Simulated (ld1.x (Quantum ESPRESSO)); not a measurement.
Values are calculated unless marked as measured or tabulated.
# Hardness and transferability of assorted potentials

Generated with ld1.x 7.5 (TM, RRKJ, ultrasoft, PAW), atompaw 4.2 or ONCVPSP 4.0.1. The cutoff is in Ry: for ld1.x and atompaw files where the sum of valence levels is converged to 10 mRy in a Bessel basis, for ONCV files where the hardest occupied wave has 1 mHa per electron of residual kinetic energy. The error is the largest all-electron minus pseudo excitation energy over each file’s own test configurations (ionisations up to +4, promotions, holes and added fractions of an electron), all of which were solved. The labels leave out finer settings (local radius, basis sizes, second energies), which also bear on the numbers. Spin-polarised tests are not counted. The rows are a selection from randomly drawn settings: files with unsolved tests, undetermined cutoffs or missed reference levels are left out.

A true bound ghost makes a file unfit for plane-wave use even where its test errors are small: the radial tests pick states by their node count and pass the ghost by.

| element | potential | cutoff (Ry) | largest error (meV) | bound ghosts |
| --- | --- | --- | --- | --- |
| Be | ultrasoft, LDA (PZ), scalar-relativistic, rc 2.30/2.70 (sp), local smoothed, core correction yes, reference 2s1.5 2p0 | 6 | +5.7 | none |
| Co | TM, PBEsol, scalar-relativistic, rc 1.85/2.80/1.40 (spd), local smoothed, core correction no, reference 3d7 4s2 4p0 | 140 | -671 | none |
| Te | TM, revPBE, fully relativistic, rc 1.80/1.60 (sp), local s, core correction no, reference 5s2 5p3.5 | 45 | -118 | p3/2, p1/2 |
| Te | TM, PBEsol, scalar-relativistic, rc 1.75/1.65/0.95 (spd), local s, core correction no, reference 4d10 5s2 5p4 | 120 | -303 | p |
| Bi | TM, PBE, scalar-relativistic, rc 1.65/2.60/2.40 (spd), local smoothed, core correction no, reference 6s2 6p3 | 30 | +288 | none |

Task: Fill in the row for Np: TM, PBE, scalar-relativistic, rc 2.80/1.70/3.00/1.75 (spdf), local s, core correction yes, reference 5f4 6p6 6d1 7s2 7p0.

Result: cutoff 90 Ry, largest error -410 meV, bound ghosts: none.

Task: Fill in the row for He: TM, LDA (PZ), scalar-relativistic, rc 0.40/0.35 (sp), local smoothed, core correction no, reference 1s1.5.

Result: cutoff 200 Ry, largest error +0.6 meV, bound ghosts: none.

Run times: 7 timed runs behind this needed 0.27 to 3.1 s of wall time each (median 1.8 s), on one thread (processor not recorded).
